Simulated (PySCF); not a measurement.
## Structure from NMR data

An unknown has the formula C₇H₅FO. Its calculated NMR data are:

$^{1}$H NMR (400 MHz, computed): δ 10.11 (s, 1H), 8.28 (m, 2H), 7.52 (m, 2H).

$^{13}$C{$^{1}$H} NMR (computed): δ 193.6 (CH), 177.0 (C), 139.4 (CH), 137.2 (C), 121.9 (CH).

Computed data (PySCF 2.14): shieldings: GIAO PBE0/pcSseg-1, GFN2-xTB structure. No relativistic terms, rapidly exchanging positions averaged, isolated molecule, one conformer.

Shifts are taken against calculated references (same method and geometry level): TMS for $^{1}$H, $^{13}$C.

Problem. Which candidate is it?
A. C#C/C=C(/C)C(F)=C=O
B. O=Cc1ccc(F)cc1
C. O=C(F)c1ccccc1

Solution. B. 

- Rings plus π bonds: 5 (1 ring in the answer).
- 5 carbon signals for 7 carbons: some carbons are equivalent by symmetry or fast rotation.
- Carbon types of the structure: 2 × C, 5 × CH, which accounts for all hydrogens.
- δC 193.6: aldehyde carbonyl carbon; the double bond to the heteroatom, with no lone-pair donor beside it, deshields it most.
- δC 177.0: aromatic carbon bearing fluorine; an ipso carbon deshielded by its heteroatom.
- δC 139.4, 121.9: aromatic CH.
- δC 137.2: substituted aromatic carbon.
- δH 10.11: hydrogen on an aldehyde carbonyl carbon; deshielded by the polar, anisotropic C=O bond.

The others: C#C/C=C(/C)C(F)=C=O would give 7 carbon signals, not 5; O=C(F)c1ccccc1 has carbons computed at 165.9, 141.6, 139.6, 134.4, 129.7.

Splittings by $^{19}$F in the carbon and heteronuclear signals aren't shown, as no couplings were computed. Shifts are as computed. Against solution values, carbons near 30 ppm lie about +3 ppm off and those near 130 ppm about +5 ppm. Of 1211 compounds with measured shifts, 218 miss one by over three times the rms of a fit or turn the order of signals round; such compounds aren't used in these exercises. Multiplicities follow the n + 1 count of equivalent neighbours, as no J values were calculated; m marks all less simple cases, F and P coupling included.

Time and hardware: 3 timed runs behind this (PBE0/pcSseg-1 NMR shielding; inputs of 14 atoms) took 22 to 26 s of wall time each, on one thread of Arm Neoverse V1 (where recorded). Some hosts were shared, so the times are rough.
